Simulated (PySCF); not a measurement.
## Working out the ionisation energy of Po²⁺

Po²⁺ [Xe] 4f14 5d10 6s2 6p2 (3P) → Po³⁺ [Xe] 4f14 5d10 6s2 6p1 (2P). Computed with PySCF 2.14 in aug-cc-pwCVDZ-PP with ECP60MDF (6s5p4d1f, 48 functions), with scalar relativity through the core potential. Frozen: nothing. Energies in hartree (1 hartree = 27.21139 eV):

```json
{"part": "UHF", "Po²⁺ (lower)": "-235.812892", "Po³⁺ (upper)": "-234.873374"}
{"part": "CCSD correlation", "Po²⁺ (lower)": "-0.420815", "Po³⁺ (upper)": "-0.408538"}
{"part": "(T)", "Po²⁺ (lower)": "-0.005874", "Po³⁺ (upper)": "-0.005719"}
```

What does Hartree-Fock give?

(-234.873374) − (-235.812892) = 0.939518 hartree = 25.566 eV.

What do CCSD and CCSD(T) give?

The CCSD correlation energies differ by 0.012277 hartree = 0.334 eV and the triples by 0.000155 hartree = 0.004 eV, so CCSD gives 25.900 eV and CCSD(T) 25.904 eV.

Reference: 27.3 ± 0.7 eV (semi-empirical (NIST evaluation); NIST Atomic Spectra Database, ionization energies), between the lowest levels; spin-orbit coupling is absent from the calculation.

A double-zeta basis recovers only part of the correlation energy.

What remains against the reference includes basis incompleteness and higher excitations.
